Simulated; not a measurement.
Results of a calculation; reference values are marked as such.
Br, 35 electrons, occupied as [Ar] 3d10 4s1 4p5 5p1 (not the ground configuration). Level of theory: scalar-relativistic Kohn-Sham, LDA (Slater exchange, Perdew-Wang correlation), spin-unpolarised, spherical densities, finite nucleus; Fermi nuclear charge, rms radius 4.1629 fm (a radial shooting solver on a logarithmic mesh with Libxc functionals).

Normalised radial functions P(r) = r R(r), r in bohr:

r,2p,4p
0.002652,0.0098,0.0012
0.004218,0.0230,0.0028
0.006708,0.0535,0.0065
0.01076,0.1243,0.0150
0.0171,0.2754,0.0331
0.0272,0.5755,0.0687
0.04327,1.0947,0.1286
0.06881,1.7963,0.2009
0.1094,2.3488,0.2231
0.1741,2.1766,0.0838
0.2768,1.2029,-0.2194
0.4403,0.3070,-0.3633
0.7002,0.0249,-0.0021
1.114,0.0004,0.5910
1.771,0.0000,0.7750
2.817,0.0000,0.4474
4.48,0.0000,0.1122
7.125,0.0000,0.0097
11.33,0.0000,0.0002
18.02,0.0000,0.0000

2p: eigenvalue -1536.6 eV, 0 radial nodes, <r> = 0.166 bohr, 90 % of the charge inside 0.270 bohr. 4p: eigenvalue -14.210 eV, 2 radial nodes at r = 0.201, 0.701 bohr, <r> = 1.95 bohr, 90 % of the charge inside 2.95 bohr.

The calculation behind this took 0.1 s of wall time on one thread (processor not recorded).
